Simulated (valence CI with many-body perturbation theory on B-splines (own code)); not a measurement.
**E1 transitions of Mt⁹⁵⁺**

Computed by valence CI with perturbative core correlation (CI+MBPT): four valence electrons over a frozen Dirac-Fock core [Ne], radial functions for each j: 11 s, 11 p, 10 d, 8 f, 5 g, 2 h, with the one-electron correlation potential Σ1, the two-electron term Σ2, the three-electron term Σ3, Breit, model QED; selected CI, second order for the rest, scaled by the run's own slope (own B-spline code, finite nucleus).

The last digits are not significant, and no measured levels were compared; by estimate large intervals hold to a few tenths of a per cent, small ones and those within an open d or f shell to about a per cent. Among the levels kept, up to 700 cm⁻¹ of a level comes from second order outside the variational space, and about a tenth of that is noise between levels of different J, which matters for small intervals.

Lines 201 to 250 of 522 in falling wavelength, among levels below 73576 × 10³ cm⁻¹, chosen from the strongest by gf and those to the six lowest levels. Wavelengths and rates use the calculated energies. Electric multipoles are in the length gauge with retardation, E1 and E2 with the static RPA response of the core. Weak lines are less certain than strong ones. Lines between different terms over intervals too small for the method are left out, as are lines whose strength nearly cancels. The highest levels of a list are the least certain.

Levels are named by their leading jj configuration (3d3/2^4 stands for four electrons in 3d with j = 3/2), which in mixed levels can hold well under half, so a name can repeat and another be missing. Letters in brackets count levels of one name in rising energy.

| λ vac (Å) | Upper | Lower | A (s⁻¹) | log gf | Branch % |
| --- | --- | --- | --- | --- | --- |
| 4.297 | (3p1/2 3p3/2 3d3/2^2) J=4 | (3p1/2^2 3p3/2 3d3/2) J=3 | 8.71e+13 | 0.34 | 72.3 |
| 4.296 | (3s 3p3/2^2 3d3/2) J=1 [b] | (3s^2 3p3/2 3d3/2) J=2 | 4.28e+13 | -0.45 | 22.2 |
| 4.296 | (3s 3p1/2 3p3/2 3d3/2) J=1 [a] | (3s 3p1/2^2 3p3/2) J=2 | 1.79e+12 | -1.83 | 57.4 |
| 4.295 | (3s 3p1/2 3d3/2 3d5/2) J=4 [a] | (3s 3p1/2^2 3d5/2) J=3 | 1.11e+13 | -0.56 | 87.5 |
| 4.295 | (3s 3p1/2 3p3/2 3d5/2) J=2 [b] | (3s^2 3p1/2 3d5/2) J=3 | 1.43e+13 | -0.70 | 71.0 |
| 4.294 | (3p1/2 3p3/2^2 3d3/2) J=4 | (3s 3p1/2 3p3/2 3d3/2) J=3 [b] | 9.59e+13 | 0.38 | 66.8 |
| 4.292 | (3s 3p3/2^2 3d3/2) J=1 [b] | (3s^2 3p3/2 3d3/2) J=1 | 1.31e+13 | -0.96 | 6.8 |
| 4.291 | (3s 3p3/2 3d3/2^2) J=3 [b] | (3s 3p1/2 3p3/2 3d3/2) J=2 [e] | 8.23e+13 | 0.20 | 32.6 |
| 4.291 | (3s 3p3/2^2 3d3/2) J=1 [b] | (3s^2 3p3/2 3d3/2) J=0 | 2.78e+13 | -0.64 | 14.5 |
| 4.291 | (3s 3p1/2 3p3/2 3d3/2) J=2 [e] | (3s^2 3p1/2 3d3/2) J=1 | 4.15e+13 | -0.24 | 17.0 |
| 4.291 | (3p1/2 3p3/2^2 3d3/2) J=1 [a] | (3s 3p1/2 3p3/2 3d3/2) J=2 [c] | 2.09e+13 | -0.76 | 14.4 |
| 4.289 | (3p1/2^2 3p3/2 3d5/2) J=2 | (3s 3p1/2^2 3d5/2) J=2 | 1.58e+13 | -0.66 | 59.9 |
| 4.289 | (3s 3p3/2^2 3d3/2) J=2 [a] | (3s 3p1/2 3p3/2^2) J=2 [b] | 3.94e+13 | -0.27 | 37.6 |
| 4.289 | (3s 3p3/2^2 3d5/2) J=2 [a] | (3s^2 3p3/2 3d5/2) J=3 | 2.33e+13 | -0.49 | 48.2 |
| 4.289 | (3s 3p3/2 3d3/2^2) J=2 [d] | (3s 3p1/2 3p3/2 3d3/2) J=2 [f] | 4.33e+13 | -0.22 | 11.5 |
| 4.289 | (3s 3p1/2 3p3/2 3d3/2) J=2 [b] | (3s^2 3p1/2 3d3/2) J=2 | 1.62e+12 | -1.65 | 5.4 |
| 4.288 | (3s 3p3/2 3d3/2^2) J=2 [b] | (3s 3p1/2 3p3/2 3d3/2) J=1 [d] | 1.47e+13 | -0.69 | 6.9 |
| 4.288 | (3s 3p3/2 3d3/2^2) J=1 [b] | (3s 3p1/2 3p3/2 3d3/2) J=2 [f] | 3.08e+13 | -0.59 | 8.7 |
| 4.287 | (3s 3p3/2^2 3d5/2) J=3 [b] | (3s^2 3p3/2 3d5/2) J=3 | 6.18e+12 | -0.92 | 5.1 |
| 4.287 | (3p1/2 3p3/2^3) J=1 | (3s 3p1/2 3p3/2^2) J=1 [b] | 2.73e+13 | -0.65 | 10.9 |
| 4.287 | (3s 3p3/2^2 3d5/2) J=1 [a] | (3s^2 3p3/2 3d5/2) J=2 | 6.57e+13 | -0.27 | 92.7 |
| 4.284 | (3s 3p3/2 3d3/2^2) J=3 [a] | (3s 3p1/2 3p3/2 3d3/2) J=2 [d] | 8.34e+12 | -0.79 | 5.9 |
| 4.284 | (3p1/2 3p3/2 3d3/2^2) J=1 | (3p1/2^2 3p3/2 3d3/2) J=1 | 1.32e+13 | -0.96 | 11.1 |
| 4.284 | (3s 3p3/2^2 3d5/2) J=3 [a] | (3s^2 3p3/2 3d5/2) J=2 | 5.53e+13 | 0.03 | 95.7 |
| 4.283 | (3s 3p1/2 3p3/2 3d5/2) J=3 [c] | (3s^2 3p1/2 3d5/2) J=3 | 4.75e+12 | -1.04 | 8.0 |
| 4.282 | (3s 3p1/2 3p3/2 3d3/2) J=2 [b] | (3s 3p1/2^2 3p3/2) J=1 | 2.49e+13 | -0.47 | 82.6 |
| 4.281 | (3s 3p1/2 3p3/2 3d3/2) J=3 [a] | (3s 3p1/2^2 3p3/2) J=2 | 2.03e+12 | -1.41 | 55.8 |
| 4.280 | (3p1/2 3p3/2 3d3/2^2) J=2 | (3s 3p1/2 3d3/2^2) J=3 | 7.97e+12 | -0.96 | 7.3 |
| 4.279 | (3s 3p1/2 3p3/2 3d5/2) J=4 [c] | (3s^2 3p1/2 3d5/2) J=3 | 3.17e+13 | -0.11 | 92.2 |
| 4.278 | (3s 3p3/2^2 3d5/2) J=2 [b] | (3s^2 3p3/2 3d5/2) J=1 | 5.35e+13 | -0.13 | 48.6 |
| 4.278 | (3p1/2 3p3/2^2 3d3/2) J=1 [b] | (3s 3p1/2 3p3/2 3d3/2) J=2 [e] | 3.79e+13 | -0.51 | 18.3 |
| 4.278 | (3s 3p1/2 3p3/2 3d3/2) J=1 [d] | (3s^2 3p1/2 3d3/2) J=1 | 1.54e+13 | -0.90 | 6.2 |
| 4.277 | (3s 3p1/2 3p3/2^2) J=0 | (3s^2 3p1/2 3p3/2) J=1 | 2.03e+13 | -1.25 | 99.5 |
| 4.277 | (3s 3p3/2^2 3d3/2) J=1 [a] | (3s 3p1/2 3p3/2^2) J=1 [a] | 2.10e+13 | -0.76 | 20.5 |
| 4.277 | (3s 3p3/2 3d3/2^2) J=2 [a] | (3s 3p1/2 3p3/2 3d3/2) J=1 [b] | 1.22e+13 | -0.78 | 7.1 |
| 4.276 | (3s 3p1/2 3p3/2 3d5/2) J=3 [c] | (3s^2 3p1/2 3d5/2) J=2 | 5.25e+13 | 0.00 | 88.1 |
| 4.276 | (3s 3p3/2^2 3d5/2) J=4 [b] | (3s^2 3p3/2 3d5/2) J=3 | 5.95e+13 | 0.17 | 29.1 |
| 4.276 | (3s 3p3/2 3d3/2^2) J=3 [c] | (3s 3p1/2 3p3/2 3d3/2) J=2 [f] | 2.78e+14 | 0.73 | 69.8 |
| 4.274 | (3s 3p1/2 3d3/2 3d5/2) J=4 [b] | (3s 3p1/2^2 3d5/2) J=3 | 8.72e+12 | -0.67 | 83.0 |
| 4.272 | (3s 3p3/2^3) J=2 | (3s^2 3p3/2^2) J=2 | 1.04e+14 | 0.15 | 99.5 |
| 4.271 | (3p1/2 3p3/2 3d3/2^2) J=1 | (3p1/2^2 3p3/2 3d3/2) J=2 | 3.11e+13 | -0.59 | 26.2 |
| 4.270 | (3s 3p3/2 3d3/2^2) J=1 [c] | (3s^2 3d3/2^2) J=0 [b] | 1.93e+14 | 0.20 | 46.1 |
| 4.269 | (3s^2 3d3/2^2) J=0 [a] | (3s^2 3p1/2 3d3/2) J=1 | 3.39e+13 | -1.03 | 17.2 |
| 4.268 | (3s 3p3/2^2 3d3/2) J=1 [a] | (3s 3p1/2 3p3/2^2) J=2 [b] | 2.52e+13 | -0.68 | 24.7 |
| 4.267 | (3p1/2 3p3/2^2 3d3/2) J=3 | (3s 3p1/2 3p3/2 3d3/2) J=2 [c] | 6.39e+13 | 0.09 | 37.5 |
| 4.267 | (3s 3p1/2 3p3/2^2) J=2 [b] | (3s^2 3p1/2 3p3/2) J=2 | 3.68e+13 | -0.30 | 82.6 |
| 4.266 | (3s 3p3/2^2 3d3/2) J=3 [b] | (3s^2 3p3/2 3d3/2) J=2 | 1.07e+14 | 0.31 | 37.5 |
| 4.266 | (3p1/2^2 3p3/2 3d5/2) J=3 | (3s 3p1/2^2 3d5/2) J=2 | 8.24e+12 | -0.80 | 66.6 |
| 4.266 | (3s 3p1/2 3p3/2 3d3/2) J=2 [c] | (3s^2 3p1/2 3d3/2) J=2 | 2.93e+13 | -0.40 | 61.2 |
| 4.265 | (3p1/2 3p3/2^2 3d3/2) J=1 [c] | (3s 3p1/2 3p3/2 3d3/2) J=1 [d] | 2.86e+13 | -0.63 | 9.8 |

Task: How does gf follow from A for the line at 4.280 Å?

Result: gf = 1.4992 × (2J+1)_upper × A / σ², with σ = 23364654 cm⁻¹ and 2J+1 = 5: gf = 0.109.

Run time: the calculation behind this needed 3.5 min of wall time on one thread of Arm Neoverse N1. The host was shared with other jobs, which can slow a run.
